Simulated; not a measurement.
Polarisability of neutral bohrium, [Rn] 5f14 6d5 7s2, at imaginary frequency. Calculated with a radial shooting solver on a logarithmic mesh with Libxc functionals: scalar-relativistic Kohn-Sham, LDA (Slater exchange, VWN5 correlation), spin-polarised, spherical densities, finite nucleus; open shells are filled with parallel spins first (spin-orbit coupling, left out, can overturn this in heavy ions); Fermi nuclear charge, rms radius 5.97 fm (estimated from 0.836 A^(1/3) + 0.57 fm). Response by self-consistent Sternheimer equations with the Hartree and adiabatic LDA kernel, the relativistic mass of each level held fixed and spin-orbit coupling left out.

w (hartree),alpha1(iw) (bohr^3)
0.00266,51.90
0.0143,51.75
0.0360,50.90
0.0697,48.42
0.118,43.48
0.186,36.21
0.280,27.93
0.413,20.13
0.605,13.70
0.892,8.826
1.35,5.361
2.12,3.010
3.59,1.493
6.94,0.5827
17.5,0.1319

Static values: alpha1 = 51.91 bohr^3 (7.692 angstrom^3; uncoupled 108.3). C6 = 663.6, triple-dipole C9 = 23480 atomic units. One-pole (London) frequency 4 C6 / (3 alpha1^2) = 0.328 hartree, against 0.199 for minus the highest occupied eigenvalue. Recommended static value: 38 bohr^3 (Schwerdtfeger and Nagle, 2023 table).

Run time: the calculation behind this took 4.5 s (wall time) on one thread (processor not recorded).
